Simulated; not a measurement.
Results of a calculation; reference values are marked as such.
Species: Kr4+. Configuration: [Ar] 3d10 4s2 4p2. Level of theory: scalar-relativistic Kohn-Sham, OLYP, spin-unpolarised, spherical densities, finite nucleus; Fermi nuclear charge, rms radius 4.1884 fm (a radial shooting solver on a logarithmic mesh with Libxc functionals).

Normalised radial functions P(r) = r R(r), r in bohr:

```
   r/bohr * 3s, o 4s, + 4p (the largest magnitude, 1.53, reaches the edge; | marks zero, & curves that meet)
 0.002688                             +o *
 0.003977                             +o  *
 0.005839                             + o  *
 0.008642                             + o   *
  0.01279                             +  o    *
  0.01893                             |+ o     *
  0.02801                             | +o    *
  0.04146                             | o+*
  0.06135                          * o|   +
   0.0908                  *      o   |    +
   0.1344              *         o    |   +
   0.1989                        *   o+
   0.2943                       +     |     o       *
   0.4356                     +       |       o                  *
   0.6446                            +o                    *
    0.954                o            |       * +
    1.412            o                |*              +
    2.089                    o        *          +
    3.092                           o *   +
    4.576                             &
```

3s: eigenvalue -321.56 eV, 2 radial nodes at r = 0.0533, 0.224 bohr, <r> = 0.529 bohr, 90 % of the charge inside 0.786 bohr. 4s: eigenvalue -72.833 eV, 3 radial nodes at r = 0.0530, 0.216, 0.639 bohr, <r> = 1.43 bohr, 90 % of the charge inside 2.07 bohr. 4p: eigenvalue -56.377 eV, 2 radial nodes at r = 0.193, 0.663 bohr, <r> = 1.60 bohr, 90 % of the charge inside 2.35 bohr.

The run behind this needed 0.13 s of wall time on one thread of Intel Xeon Platinum 8259CL. The host was shared with other jobs.
